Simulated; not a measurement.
Effect of the nuclear size on neutral einsteinium, [Rn] 5f11 7s2. Method: Dirac Kohn-Sham, LDA (Slater exchange, Perdew-Wang correlation), spin-unpolarised, spherical densities, finite nucleus; open shells are shared between the two j in proportion to 2j + 1; Fermi nuclear charge, rms radius 5.85 fm; computed with a radial shooting solver on a logarithmic mesh with Libxc functionals. The rms radius is varied about that value; shifts are against it.

[
 {"rms radius (fm)": "5.1835", "total energy shift (eV)": "-154", "density at nucleus (e/bohr^3)": "1.21e+07", "1s1/2 shift (meV)": "-58300", "2s1/2 shift (meV)": "-10600", "6s1/2 shift (meV)": "-35.5", "6p1/2 shift (meV)": "-0.084", "7s1/2 shift (meV)": "-1.59", "5f7/2 shift (meV)": "5.00", "7p1/2 (empty) shift (meV)": "1.03"},
 {"rms radius (fm)": "5.5521", "total energy shift (eV)": "-69.7", "density at nucleus (e/bohr^3)": "1.155e+07", "1s1/2 shift (meV)": "-26400", "2s1/2 shift (meV)": "-4800", "6s1/2 shift (meV)": "-16.1", "6p1/2 shift (meV)": "-0.040", "7s1/2 shift (meV)": "-0.721", "5f7/2 shift (meV)": "2.26", "7p1/2 (empty) shift (meV)": "0.466"},
 {"rms radius (fm)": "5.8505", "total energy shift (eV)": "0", "density at nucleus (e/bohr^3)": "1.115e+07", "1s1/2 shift (meV)": "0.000", "2s1/2 shift (meV)": "0.000", "6s1/2 shift (meV)": "0.000", "6p1/2 shift (meV)": "0.000", "7s1/2 shift (meV)": "0.000", "5f7/2 shift (meV)": "0.000", "7p1/2 (empty) shift (meV)": "0.000"},
 {"rms radius (fm)": "6.1372", "total energy shift (eV)": "68.1", "density at nucleus (e/bohr^3)": "1.08e+07", "1s1/2 shift (meV)": "25700", "2s1/2 shift (meV)": "4690", "6s1/2 shift (meV)": "15.7", "6p1/2 shift (meV)": "0.043", "7s1/2 shift (meV)": "0.703", "5f7/2 shift (meV)": "-2.21", "7p1/2 (empty) shift (meV)": "-0.455"},
 {"rms radius (fm)": "6.5877", "total energy shift (eV)": "177", "density at nucleus (e/bohr^3)": "1.029e+07", "1s1/2 shift (meV)": "67000", "2s1/2 shift (meV)": "12200", "6s1/2 shift (meV)": "40.8", "6p1/2 shift (meV)": "0.119", "7s1/2 shift (meV)": "1.83", "5f7/2 shift (meV)": "-5.75", "7p1/2 (empty) shift (meV)": "-1.18"}
]

Slopes of the eigenvalues against <r^2> in GHz/fm^2, as finite differences over the two radii next to the reference (eigenvalue slopes, not the field-shift constants of lines): 1s1/2 1840000, 2s1/2 335000, 6s1/2 1120, 6p1/2 2.95, 7s1/2 50.3, 5f7/2 -158, 7p1/2 (empty) -32.6.

Timing: 5 timed runs behind this took 0.29 to 0.3 s of wall time each (median 0.29 s), on one thread (processor not recorded).
